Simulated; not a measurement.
Values are calculated unless marked as measured or tabulated.
Exchange energies: the exact (Fock) value of the Kohn-Sham orbitals and density-functional approximations, as 100 (|E| - |E exact|)/|E exact|, negative where the magnitude is too small. Species: B3+ [He]; Cd46+ [He]. Code: a radial shooting solver on a logarithmic mesh with Libxc functionals. Model: non-relativistic Kohn-Sham, exchange-only LDA, spin-polarised, spherical densities, point nucleus. Every spin shell is full or empty, so the densities are truly spherical. Functionals are evaluated on that one density, not self-consistently.

[
 {"functional": "exact (hartree)", "B3+": "-2.86629", "Cd46+": "-29.7428"},
 {"functional": "LDA", "B3+": "-14.06", "Cd46+": "-14.21"},
 {"functional": "B88", "B3+": "-0.52", "Cd46+": "-0.85"},
 {"functional": "RPBE", "B3+": "-0.01", "Cd46+": "-0.38"},
 {"functional": "SOGGA", "B3+": "-6.26", "Cd46+": "-6.54"},
 {"functional": "G96", "B3+": "-0.11", "Cd46+": "-0.39"},
 {"functional": "TPSS", "B3+": "+0.18", "Cd46+": "+0.02"},
 {"functional": "MS2", "B3+": "+0.26", "Cd46+": "+0.02"},
 {"functional": "Tao-Mo", "B3+": "+0.26", "Cd46+": "+0.02"}
]

Of two timed runs behind this, the shorter took 0.09 s of wall time and the longer 0.1 s, on one thread (processor not recorded).
